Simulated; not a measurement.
`CC(C)OB(N)F` + `C[SiH2][GeH2][F]` → `C[SiH2]B(N)F` + `CC(C)[O][GeH2][F]`  (redistribution)

Computed with an electronic-structure code on PBE0-D4/def2-TZVP structures; ΔE is electronic, products minus reactants. CCSD(T)/CBS adds triple-zeta CCSD(T) − MP2 to the extrapolated MP2 energy (def2 sets, frozen cores). DFT in def2-TZVPP. For Ge outer-core shells are correlated without core-valence functions, which leaves a few kJ/mol of doubt a bond. Scalar relativity is left out up to krypton. Each species was taken in one conformer, which may not be the lowest.

```json
{"level": "r2SCAN-D4", "ΔE (kcal/mol)": "27.4"}
{"level": "MP2/def2-TZVPP", "ΔE (kcal/mol)": "25.2"}
```

Problem. What does CCSD(T)/CBS give? (Estimate.)

Solution. The program gave: +26.2 kcal/mol. The listed levels differ from it by 1.2, -1.0 kcal/mol.

Largest T1 diagnostic among the species: 0.012.

In def2-TZVPP, CCSD(T) changes the Hartree–Fock value by −3.3 kcal/mol (the triples alone add −0.8 kcal/mol) and MP2 changes it by −3.5 kcal/mol. From PBE to PBE0 (25 % exact exchange), in def2-TZVPP and without D4, ΔE moves by +1.5 kcal/mol.

CCSD(T)/CBS has its own doubt, a few kJ/mol and more with outer-core shells, so smaller differences from it don't rank the levels.

Wall times of runs on species here: PBE0-D4/def2-TZVP vibrational analysis (4 runs), 1.8 to 2.4 min each. They ran on 2 to 4 threads of AMD EPYC 7R13 or Intel Xeon Platinum 8375C (where recorded), plus one NVIDIA H100 GPU for 2 of the runs. Some shared hosts and GPUs; development build.
